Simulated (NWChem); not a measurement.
# CH$_{7}$BO; SMILES of its parts B.CO

```xyz
10

B     -0.2529     1.4044    -0.0005
H     -0.8804     1.3462    -1.0519
H     -0.9459     1.4122     1.0021
H      0.6656     2.2067    -0.0014
C     -0.2721    -1.2030    -0.0037
O      0.5362    -0.0336     0.0871
H     -0.8357    -1.2151    -0.9488
H     -0.9762    -1.1566     0.8348
H      0.3631    -2.0948     0.0901
H      1.2175    -0.0331    -0.5972
```
Atoms are numbered in this order, from 1.

Results from NWChem. All runs use the structure optimised with PBE0/def2-SVP. Total energies compare along this basis series because the functional is fixed.

| level | basis functions | energy (Ha) | highest occupied level (eV) | orbital gap (eV) | dipole (D) | relative time |
|---|---|---|---|---|---|---|
| TPSS/def2-SVP | 77 | -142.2814 | -6.55 | 6.43 | 4.97 | 1 |
| TPSS/def2-SVPD | 119 | -142.2922 | -6.70 | 5.88 | 4.76 | 3 |
| TPSS/def2-TZVP | 135 | -142.4435 | -6.70 | 6.10 | 4.79 | 4 |
| TPSS/def2-TZVPP | 191 | -142.4462 | -6.71 | 6.09 | 4.75 | 6 |

The last column is a rough cost ratio, cheapest run = 1.
